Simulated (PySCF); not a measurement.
Cl4SW (SMILES [S]=[W]([Cl])([Cl])([Cl])[Cl]), singlet, at a GFN2-xTB geometry (a trigonal bipyramid with S axial, not the molecule's true shape, a square pyramid with S at the apex) (core potentials on W).

PySCF was given this input:
```python
from pyscf import gto, scf, dft

mol = gto.M(
    atom='''
W     0.05136557   -0.02213398    0.05443562
S     1.49823173   -0.64560426    1.58777894
Cl   -1.46040727    0.62930529   -1.54769376
Cl    0.27309176    2.15259903    0.49173666
Cl    1.19778788   -0.92365033   -1.63163749
Cl   -1.64416414   -1.15427854    0.95625937
''',
    basis='def2-svp',
    ecp={'W': 'def2-svp'},
    verbose=4,
)

mf = dft.RKS(mol)
mf.xc = 'blyp'
mf = mf.density_fit(auxbasis='def2-universal-jkfit')
mf.kernel()
```

Question: What does this run give for the HOMO-LUMO gap, nuclear repulsion energy, number of basis functions, HOMO energy, Mulliken (on the basis functions themselves) charges in atom order, total energy?

Answer: 
HOMO-LUMO gap: 2.51 eV
nuclear repulsion energy: 711.4234 Eh
number of basis functions: 122
HOMO energy: -6.88 eV
Mulliken (on the basis functions themselves) charges in atom order: W1 0.48, S2 -0.09, Cl3 -0.15, Cl4 -0.08, Cl5 -0.08, Cl6 -0.08
total energy: -2305.5670 Eh

Question: Roughly what does it cost on one core?

Answer: about 15 core-seconds (a rough figure).
